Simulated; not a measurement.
Someone proposes this structure and relaxes it. SiF2 (intended: SMILES F[Si]F), positions of Si1 and F3 exchanged.

```xyz
3

Si    -0.9809     0.6427    -0.3586
F      0.9683    -0.6465    -0.3860
F      0.0127     0.0038     0.7446
```
Charge 0, spin multiplicity 1.

Method: PBE/def2-TZVP, restricted.

After 8 energy evaluations the energy has fallen by 156.9 kcal/mol and the intended bonds are there. Against the start: Newly counted as bonds: Si1–F2 (2.34 → 1.62 Å). The end point (C2v): minimum.

Final geometry:
```xyz
3

Si    -0.4788     0.3103    -0.3840
F      0.8157    -0.5531    -0.8480
F     -0.3368     0.2429     1.2321
```

Bonds are judged by distance (1.2 times the sum of covalent radii, 1.32 for bridging hydrogen, 1.5 where pieces are held stiffly; atoms across a flat four-ring of two O, N, S or halogen bridges, and doubly bridged s-block atoms, are not joined).
